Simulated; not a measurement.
Total energies of CH$_{9}$BN$_{2}$Si (`CN[SiH2]BN`).

```xyz
14

C     0.4959    0.3075   -2.2295
N     0.5079    0.1951   -0.7838
Si   -0.8890    0.5647    0.1842
B    -0.5678   -0.2196    2.0130
N     0.4292   -1.1781    2.1072
H    -0.4240   -0.1364   -2.6176
H     1.3326   -0.2430   -2.6700
H     0.5414    1.3422   -2.5967
H     1.3896    0.4943   -0.3914
H    -2.0424   -0.0831   -0.5110
H    -1.2256    2.0269    0.2282
H    -1.1726    0.0692    3.0073
H     0.6729   -1.6558    2.9598
H     0.9519   -1.4838    1.3003
```

Total charge 0; spin multiplicity 1. Geometry: relaxed with PBE0-D4/def2-TZVP. It is one conformer, not always the lowest. Basis def2-TZVPP, the Gaussian-basis code of the program.

RPA on PBE orbitals: Hartree–Fock energy of these orbitals -465.69786 Eh, correlation -1.41986 Eh (frozen core).

```csv
functional,energy without D4 (Eh),D4 term (kJ/mol)
B97M-V,-467.41313,–
PBE-QIDH,-467.04666,–
```

(1) Give the same for LDA (SPW92), PBE, revPBE, BLYP, r2SCAN, PBE0, B3LYP, r2SCANh, r2SCAN0, HSE06 (plane-wave form), BHLYP, CAM-B3LYP, LC-ωPBE, ωB97X-V, ωB97M-V, B2PLYP. (Best estimate.)

B3LYP takes the VWN-RPA correlation (the form of Gaussian; ORCA's B3LYP/G). HSE06 is the plane-wave form, built on full-range PBE exchange. The double hybrids freeze the cores in their second-order part.

Answers

(1) Computed: 
| functional | energy without D4 (Eh) | D4 term (kJ/mol) |
| --- | --- | --- |
| LDA (SPW92) | -464.73278 | – |
| PBE | -467.10144 | -26.3 |
| revPBE | -467.37508 | -82.1 |
| BLYP | -467.40878 | -57.7 |
| r2SCAN | -467.35973 | -6.8 |
| PBE0 | -467.15543 | -22.2 |
| B3LYP | -467.53160 | -42.0 |
| r2SCANh | -467.35106 | -7.1 |
| r2SCAN0 | -467.33914 | -7.8 |
| HSE06 (plane-wave form) | -467.13821 | -20.7 |
| BHLYP | -467.39285 | -31.2 |
| CAM-B3LYP | -467.41223 | -22.5 |
| LC-ωPBE | -467.29458 | – |
| ωB97X-V | -467.39859 | – |
| ωB97M-V | -467.38308 | – |
| B2PLYP | -467.21863 | – |

LC-ωPBE has ω = 0.4 bohr⁻¹.

Wall times of runs on this molecule (14 atoms): LC-wPBE/def2-TZVPP single point, 2.2 s; PBE0-D4/def2-TZVPP single point, 2.4 s; B97M-V/def2-TZVPP single point, 5.5 s; wB97M-V/def2-TZVPP single point, 8 s; PBE0-D4/def2-TZVP relaxation, 24 s; PBE0-D4/def2-TZVP vibrational analysis, 2.5 min. They ran on 4 threads of Intel Xeon Platinum 8488C. The hosts were shared, and the program was a development build.
